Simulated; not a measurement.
`[CH3][Zn][TeH]` + `OCB(O)O` → `OB(O)[TeH]` + `[CH3][Zn][CH2]O`  (redistribution)

Program: an electronic-structure code. Geometries: PBE0-D4/def2-TZVP. ΔE: electronic, gas phase. CCSD(T)/CBS adds triple-zeta CCSD(T) − MP2 to the extrapolated MP2 energy (def2 sets, frozen cores). Functionals use def2-TZVPP. B3LYP here is the variant with VWN-RPA as its local correlation; programs differ in this. Elements past krypton have def2 core potentials. For Te outer-core shells are correlated without core-valence functions, which leaves a few kJ/mol of doubt a bond. Scalar relativity is left out up to krypton. Each species was taken in one conformer, which may not be the lowest.

```json
{"level": "B3LYP-D4", "ΔE (eV)": "1.55"}
{"level": "ωB97X-V", "ΔE (eV)": "1.59"}
```

Task: What does CCSD(T)/CBS give? (Best estimate.)

Result: the program gave: +1.60 eV. The listed levels differ from it by -0.05, -0.01 eV.

Largest T1 diagnostic among the species: 0.013.

From PBE to PBE0 (25 % exact exchange), in def2-TZVPP and without D4, ΔE moves by +0.16 eV. In def2-TZVPP, CCSD(T) changes the Hartree–Fock value by −0.42 eV (the triples alone add −0.07 eV) and MP2 changes it by −0.45 eV.

CCSD(T)/CBS has its own doubt, a few kJ/mol and more with outer-core shells, so smaller differences from it don't rank the levels.

Wall-clock times of runs on species here (7 to 10 atoms): PBE0-D4/def2-TZVPP single point (4 runs), 1.8 to 3 s each; CCSD(T)/def2-TZVPP single point (2 runs), 64 s to 1.8 min each. They ran on 2 to 4 threads of various Arm Neoverse and Intel Xeon processors (where recorded). Some hosts were shared, so the times are rough. The program was a development build.
